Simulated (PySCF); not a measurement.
C2H2BF2N, SMILES [C@@H]1(F)N=CB1F. Coordinates come from a r2SCAN-D4/def2-SVP optimisation. The structure was generated by enumeration; whether it is a known compound was not checked.

Computed equilibrium geometry at r2SCAN-D4/def2-SVP (PySCF confirms it by a frequency run) as bond lengths and angles:
Atoms: F1 B2 C3 N4 C5 F6 H7 H8. Bonded distances (Å): F1–B2 1.318, B2–C3 1.545, B2–C5 1.589, C3–N4 1.305, C3–H7 1.097, N4–C5 1.501, C5–F6 1.362, C5–H8 1.101. Angles (°): F1–B2–C3 133.4, F1–B2–C5 132.1, C3–B2–C5 85.9, B2–C3–N4 88.7, B2–C3–H7 146.9, N4–C3–H7 122.6, C3–N4–C5 98.9, B2–C5–N4 80.6, B2–C5–F6 118.9, B2–C5–H8 122.1, N4–C5–F6 113.2, N4–C5–H8 108.7, F6–C5–H8 109.3.
Charge 0, spin multiplicity 1.
